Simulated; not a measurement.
**Four-centre ligand exchange**

Start structure (CH₆BFO₂, singlet), relaxed at PBE0-D4/def2-TZVP:

```xyz
11
angstrom
B -0.4977 0.0908 -1.4585
F 0.6850 -0.3242 -1.9123
O -0.7217 1.4112 -1.2192
O -1.4586 -0.8386 -1.2561
H 1.6719 -0.4000 0.9260
C 0.8448 -0.3683 1.6350
H 0.0441 1.9608 -1.3997
H -2.2758 -0.4548 -0.9304
H 0.3689 0.6119 1.6012
H 0.1173 -1.1365 1.3734
H 1.2219 -0.5524 2.6405
```

The step: BH₂O₂F ([OH][B]([OH])[F]) + CH₄ → CH₅BO₂ ([CH3][B]([OH])[OH]) + HF; bonds formed: B1–C6, F2–H5; bonds broken: B1–F2, H5–C6. Computed with an electronic-structure code (basis: def2-TZVPP and def2-QZVPP); correlated methods freeze the cores. Extrapolation: Hartree–Fock as exp(−7.88 √X), correlation as X^−2.97. Energies below are by CCSD(T) at an estimated basis limit (MP2 extrapolated from triple and quadruple zeta, plus CCSD(T) − MP2 in triple zeta).

(1) What are the electronic barrier and the energy of the step, from the start structure to the end structure? (Judge from chemistry; the value comes from the calculation.)

T1 diagnostic: at most 0.013. The end structure is not quite a true minimum (one mode of 30i cm⁻¹).

Answers

(1) By the calculation: Barrier 70.08 kcal/mol; step energy 24.72 kcal/mol (uphill); reverse barrier, their difference, 45.36 kcal/mol. Barrier and step energy count from the start structure, the reverse barrier from the end structure.

The saddle point: One imaginary mode of 1125i cm⁻¹.
| pair | start (Å) | saddle (Å) | end (Å) |
| --- | --- | --- | --- |
| B1–C6 | 3.40 | 1.77 | 1.56 |
| F2–H5 | 3.01 | 1.18 | 0.94 |
| B1–F2 | 1.33 | 1.72 | 3.52 |
| H5–C6 | 1.09 | 1.36 | 3.06 |

Zero-point energy (harmonic, PBE0-D4): ZPE is 51.84 kcal/mol at the start and 49.59 kcal/mol at the saddle, so the barrier goes from 70.08 to 67.84 kcal/mol.

Labels in which every atom is bracketed show which atoms are joined, not bond orders.

For scale, one of the runs: CCSD(T)/def2-TZVPP, 239 basis functions (an equivalent command: `dft run in.yaml --threads 4`). Time: 2.2 min of wall clock on 4 CPU threads; the host was shared. Peak host memory: 5 GiB.
